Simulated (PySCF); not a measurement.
## Si2GeH4OF4

The system: Si2GeH4OF4, a molecule drawn to mimic a surface site (built as: Si site whose three back bonds go to GeH3, F, OSiF3; end group H); neutral, singlet. The structure, one conformer, was relaxed in the gas phase by PBE0-D3(BJ)/def2-SVP. No frequency run checks that it is a minimum.

SMILES: F[SiH]([GeH3])O[Si](F)(F)F

```xyz
12

Si   -0.334    0.911    1.011
Ge    1.899    0.695    0.234
F    -0.935    2.312    0.459
O    -1.267   -0.309    0.363
Si   -1.442   -1.342   -0.860
F    -1.982   -2.742   -0.332
F    -0.032   -1.585   -1.575
F    -2.461   -0.792   -1.951
H    -0.545    0.877    2.479
H     1.922    0.943   -1.282
H     2.801    1.724    0.937
H     2.413   -0.722    0.532
```
(Å; atoms numbered from 1)

Shieldings: GIAO PBE0/pcSseg-1. Shifts are against computed references at the same level: H TMS (σ 31.27 ppm), Si TMS (σ 352.0 ppm). Core levels by delta-SCF with SCAN, pcX-2 on the ionised atom and pcseg-1 elsewhere, spin-free X2C (2p3/2 is the spin-free 2p value less a third of a first-order spin-orbit splitting); from the vacuum level, for chosen atoms.

(1) Give the shieldings and core levels atom by atom.

(2) Which of Si1, Si5 holds its core electrons tightest, and by how much against the loosest?

(3) By CAM-B3LYP/def2-SVPD (TDDFT singlets, Tamm-Dancoff triplets, ionisation by delta-SCF), where does absorption start, and what does vertical ionisation take?

Answers

(1) 
```csv
atoms,bonded to,σ (ppm),δ (ppm),core level (eV)
Si1,1 F + 1 Ge + 1 O + 1 H,342.6,9.4,2p3/2 108.88
Ge2,1 Si + 3 H,1682.0,-,-
F3,1 Si,321.2,-,1s 692.66
O4,2 Si,242.3,-,1s 539.40
Si5,3 F + 1 O,453.9,-101.9,2p3/2 110.95
F6,1 Si,335.4,-,1s 693.79
F7,1 Si,336.8,-,-
F8,1 Si,332.0,-,-
H9,1 Si,25.63,5.64,-
H10 H11 H12,1 Ge,27.73,3.54,-
```

Values are those of this one static structure, with the three H of a rotating XH3 group averaged; atoms that internal rotation interchanges would show their mean in an NMR spectrum.

(2) Si5 (bonded to 3 F + 1 O), by 2.06 eV over Si1 (bonded to 1 F + 1 Ge + 1 O + 1 H).

(3) The lowest singlet lies at 6.95 eV (f 0.018), the strongest of the first 6 at 8.26 eV (f 0.333), the lowest triplet at 6.22 eV; vertical ionisation takes 10.82 eV.

Shieldings and excitations lack spin-orbit coupling, which matters at and next to atoms heavier than Zn.

Cost: 3 timed runs behind this (inputs of 12 atoms) needed 40 s to 1.8 min of wall time each, on one thread of Arm Neoverse V1. Among them: PBE0/pcSseg-1 NMR shielding, 40 s; TDDFT CAM-B3LYP/def2-SVPD, 1.8 min. This isn't a like-for-like benchmark. The hosts were shared, so the times are rough.
